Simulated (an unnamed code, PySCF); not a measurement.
The pair A = diethylamine (SMILES CCNCC) (first 16 atoms), B = HF (SMILES F); geometry from B3LYP-D3(BJ)/def2-TZVP.
(charge 0, multiplicity 1):
| atom | x (Å) | y (Å) | z (Å) |
|---|---|---|---|
| C | 0.9308 | 1.9581 | 1.5275 |
| C | 0.4458 | 1.0836 | 0.3834 |
| N | 0.5537 | -0.3397 | 0.7353 |
| C | 0.2462 | -1.2731 | -0.3618 |
| C | -1.2350 | -1.2884 | -0.7121 |
| H | 0.3542 | 1.7605 | 2.4316 |
| H | 1.9860 | 1.7732 | 1.7455 |
| H | 0.8251 | 3.0131 | 1.2724 |
| H | 1.0099 | 1.3000 | -0.5345 |
| H | -0.6026 | 1.2989 | 0.1754 |
| H | 1.4975 | -0.5192 | 1.0633 |
| H | 0.8415 | -1.0314 | -1.2530 |
| H | 0.5499 | -2.2665 | -0.0269 |
| H | -1.8359 | -1.4961 | 0.1737 |
| H | -1.4312 | -2.0619 | -1.4558 |
| H | -1.5623 | -0.3373 | -1.1335 |
| F | -1.0784 | -0.7311 | 2.6771 |
| H | -0.4273 | -0.6042 | 1.9508 |

Cores are frozen in the correlated methods. CBS(a, b) extrapolates the correlation energy as X⁻³ and adds the Hartree–Fock energy of set b. MP2 and its Hartree–Fock in aug-cc-pVTZ are density fitted.

Programs: unnamed code (Gaussian orbitals); PySCF for the dispersion terms. Each number belongs to the level named beside it.

The monomers are drawn apart, rigid, along the line of their centres of mass. Counterpoise-corrected interaction energies (kcal/mol):

```json
[
 {"level": "PBE/def2-TZVPPD", "R = 3.377 Å": "-11.3743", "R = 4.011 Å": "-5.5729"},
 {"level": "PBE-D3(BJ)/def2-TZVPPD", "R = 3.377 Å": "-12.3373", "R = 4.011 Å": "-6.1383"},
 {"level": "wB97M-V/def2-TZVPPD", "R = 3.377 Å": "-11.4749", "R = 4.011 Å": "-5.6484"},
 {"level": "MP2/CBS(aug-cc-pVDZ, aug-cc-pVTZ) + ΔCCSD(T)/aug-cc-pVDZ", "R = 3.377 Å": "-11.1801", "R = 4.011 Å": "-5.5583"}
]
```

Task: R is the distance of the centres of mass. Find the local exponent m of E ∝ R⁻ᵐ between the two points.

Result: 
m = ln(E₁/E₂)/ln(R₂/R₁): PBE/def2-TZVPPD 4.1; PBE-D3(BJ)/def2-TZVPPD 4.1; wB97M-V/def2-TZVPPD 4.1; MP2/CBS(aug-cc-pVDZ, aug-cc-pVTZ) + ΔCCSD(T)/aug-cc-pVDZ 4.1. For scale, two fixed dipoles give m = 3, dipole and quadrupole 4, quadrupoles 5, and dispersion or dipole-induced dipole 6 at long range; at these distances several terms mix, and what is left of overlap and damping shifts m, so it need not match one of them.

The unnamed code is a program for electronic structure.
